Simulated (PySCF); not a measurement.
Isomers of C4H11F3N2Si, mass 172.064 u with the commonest isotopes. Level of theory: PBE0/pcSseg-1 in PySCF (dipole) on a GFN2-xTB geometry, gas phase. One conformer each, none proved a minimum here; rigid rotors.

Question: Order these by radius of gyration √(Σ m r²/M), smallest first.
A. `[NH2:1][SiH:2]([NH2:3])[CH2:4][CH2:5][CH2:6][C:7]([F:8])([F:9])[F:10]` with H–N1–Si2–N3 163° and -59°, N1–Si2–N3–H 71° and -67°, N1–Si2–C4–C5 -176°, Si2–C4–C5–C6 180°, C4–C5–C6–C7 -178°
B. `[NH2:1][SiH2:2][NH:3][CH2:4][CH2:5][CH2:6][C:7]([F:8])([F:9])[F:10]` with H–N1–Si2–N3 -175° and 51°, N1–Si2–N3–C4 -176°, Si2–N3–C4–C5 140°, N3–C4–C5–C6 -57°, C4–C5–C6–C7 -81°
C. `[CH3:1][C@H:2]([CH2:3][C:4]([F:5])([F:6])[F:7])[SiH:8]([NH2:9])[NH2:10]` with C1–C2–C3–C4 174°, C1–C2–Si8–N9 -30°, C2–Si8–N9–H -76° and 62°, C2–Si8–N10–H -53° and 172°
D. `[NH2:1][CH2:2][CH2:3][SiH2:4][NH:5][CH2:6][C:7]([F:8])([F:9])[F:10]` with H–N1–C2–C3 59° and -59°, N1–C2–C3–Si4 -179°, C2–C3–Si4–N5 58°, C3–Si4–N5–C6 -172°, Si4–N5–C6–C7 -81°
E. `[CH3:1][NH:2][Si@@H:3]([CH3:4])[NH:5][CH2:6][C:7]([F:8])([F:9])[F:10]` with C1–N2–Si3–C4 -59°, N2–Si3–N5–C6 -171°, Si3–N5–C6–C7 -74°

Answer: C (2.287 Å), E (2.454 Å), B (2.566 Å), D (2.800 Å), A (2.919 Å).

Question: Order these by dipole moment, largest first.
A. `[NH2:1][SiH:2]([NH2:3])[CH2:4][CH2:5][CH2:6][C:7]([F:8])([F:9])[F:10]` with H–N1–Si2–N3 163° and -59°, N1–Si2–N3–H 71° and -67°, N1–Si2–C4–C5 -176°, Si2–C4–C5–C6 180°, C4–C5–C6–C7 -178°
B. `[CH3:1][C@H:2]([CH2:3][C:4]([F:5])([F:6])[F:7])[SiH:8]([NH2:9])[NH2:10]` with C1–C2–C3–C4 174°, C1–C2–Si8–N9 -30°, C2–Si8–N9–H -76° and 62°, C2–Si8–N10–H -53° and 172°
C. `[NH2:1][CH2:2][CH2:3][SiH2:4][NH:5][CH2:6][C:7]([F:8])([F:9])[F:10]` with H–N1–C2–C3 59° and -59°, N1–C2–C3–Si4 -179°, C2–C3–Si4–N5 58°, C3–Si4–N5–C6 -172°, Si4–N5–C6–C7 -81°
D. `[NH2:1][SiH2:2][NH:3][CH2:4][CH2:5][CH2:6][C:7]([F:8])([F:9])[F:10]` with H–N1–Si2–N3 -175° and 51°, N1–Si2–N3–C4 -176°, Si2–N3–C4–C5 140°, N3–C4–C5–C6 -57°, C4–C5–C6–C7 -81°

Answer: A (4.19 D), D (2.67 D), B (2.28 D), C (1.23 D).

Question: Order these by rotational constant C, smallest first.
A. `[CH3:1][NH:2][Si@@H:3]([CH3:4])[NH:5][CH2:6][C:7]([F:8])([F:9])[F:10]` with C1–N2–Si3–C4 -59°, N2–Si3–N5–C6 -171°, Si3–N5–C6–C7 -74°
B. `[NH2:1][SiH:2]([NH2:3])[CH2:4][CH2:5][CH2:6][C:7]([F:8])([F:9])[F:10]` with H–N1–Si2–N3 163° and -59°, N1–Si2–N3–H 71° and -67°, N1–Si2–C4–C5 -176°, Si2–C4–C5–C6 180°, C4–C5–C6–C7 -178°
C. `[NH2:1][CH2:2][CH2:3][SiH2:4][NH:5][CH2:6][C:7]([F:8])([F:9])[F:10]` with H–N1–C2–C3 59° and -59°, N1–C2–C3–Si4 -179°, C2–C3–Si4–N5 58°, C3–Si4–N5–C6 -172°, Si4–N5–C6–C7 -81°
D. `[NH2:1][SiH2:2][NH:3][CH2:4][CH2:5][CH2:6][C:7]([F:8])([F:9])[F:10]` with H–N1–Si2–N3 -175° and 51°, N1–Si2–N3–C4 -176°, Si2–N3–C4–C5 140°, N3–C4–C5–C6 -57°, C4–C5–C6–C7 -81°
E. `[CH3:1][C@H:2]([CH2:3][C:4]([F:5])([F:6])[F:7])[SiH:8]([NH2:9])[NH2:10]` with C1–C2–C3–C4 174°, C1–C2–Si8–N9 -30°, C2–Si8–N9–H -76° and 62°, C2–Si8–N10–H -53° and 172°

Answer: B (359.9 MHz), C (393.4 MHz), D (481.1 MHz), A (528.6 MHz), E (607.6 MHz).

| SMILES | point group | Ia (u·Å²) | Ib (u·Å²) | Ic (u·Å²) | κ | μa (D) | μb (D) | μc (D) |
| --- | --- | --- | --- | --- | --- | --- | --- | --- |
| N[SiH2]NCCCC(F)(F)F | C1 | 255.17 | 960.95 | 1050.56 | -0.94 | 1.75 | 0.99 | 1.76 |
| CN[Si@@H](C)NCC(F)(F)F | C1 | 229.92 | 886.92 | 956.12 | -0.95 | 2.29 | 0.06 | 1.31 |
| NCC[SiH2]NCC(F)(F)F | C1 | 173.54 | 1239.40 | 1284.59 | -0.99 | 1.18 | 0.07 | 0.35 |
| C[C@H](CC(F)(F)F)[SiH](N)N | C1 | 281.35 | 687.30 | 831.71 | -0.79 | 1.68 | 1.51 | 0.28 |
| N[SiH](N)CCCC(F)(F)F | C1 | 184.21 | 1342.77 | 1404.38 | -0.99 | 3.94 | 1.14 | 0.84 |

Run times: 5 timed runs behind this (PBE0/pcSseg-1 NMR shielding; inputs of 21 atoms) took 69 to 76 s of wall time each (median 75 s), on one thread of Intel Xeon Platinum 8259CL. The hosts were shared with other jobs, which can slow a run.
